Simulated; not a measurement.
Results of a calculation; reference values are marked as such.
Lu IV, configuration [Kr] 4d10 4f14 5s1.75 5p6 5f0.25 (fractional occupations, a model configuration). Level of theory: Dirac Kohn-Sham, revPBE, spin-unpolarised, spherical densities, finite nucleus; open shells fill j = l - 1/2 first; Fermi nuclear charge, rms radius 5.37 fm (a radial shooting solver on a logarithmic mesh with Libxc functionals).

Normalised radial functions P(r) = r R(r) (large component), r in bohr:

r,4d5/2,4f5/2,5f7/2
0.001565,0.0000,0.0000,0.0000
0.002155,0.0001,0.0000,0.0000
0.002944,0.0002,0.0000,0.0000
0.004054,0.0005,0.0000,0.0000
0.005582,0.0013,0.0000,0.0000
0.007626,0.0032,0.0000,0.0000
0.0105,0.0076,0.0001,0.0000
0.01446,0.0178,0.0003,0.0000
0.01976,0.0398,0.0008,0.0001
0.02721,0.0865,0.0024,0.0003
0.03747,0.1769,0.0071,0.0008
0.05119,0.3277,0.0196,0.0022
0.0705,0.5497,0.0516,0.0058
0.09709,0.7804,0.1247,0.0141
0.1326,0.8552,0.2657,0.0303
0.1827,0.5524,0.5054,0.0578
0.2515,-0.2082,0.8179,0.0936
0.3436,-1.0703,1.0933,0.1240
0.4732,-1.4956,1.2031,0.1318
0.6465,-1.2414,1.0841,0.1059
0.8903,-0.6629,0.8121,0.0479
1.226,-0.2238,0.5139,-0.0379
1.675,-0.0458,0.2752,-0.1506
2.307,-0.0045,0.1146,-0.2965
3.177,-0.0002,0.0348,-0.4458
4.34,0.0000,0.0068,-0.4990
5.977,0.0000,0.0006,-0.3863
8.231,0.0000,0.0000,-0.1775
11.24,0.0000,0.0000,-0.0395
15.48,0.0000,0.0000,-0.0030

4d5/2: eigenvalue -216.87 eV, 1 radial node at r = 0.233 bohr, <r> = 0.553 bohr, 90 % of the charge inside 0.831 bohr. 4f5/2: eigenvalue -39.654 eV, 0 radial nodes, <r> = 0.706 bohr, 90 % of the charge inside 1.21 bohr. 5f7/2 (empty): eigenvalue -10.162 eV, 1 radial node at r = 1.08 bohr, <r> = 4.74 bohr, 90 % of the charge inside 6.99 bohr.

Cost: the calculation behind this took 0.17 s of wall time on one thread (processor not recorded).
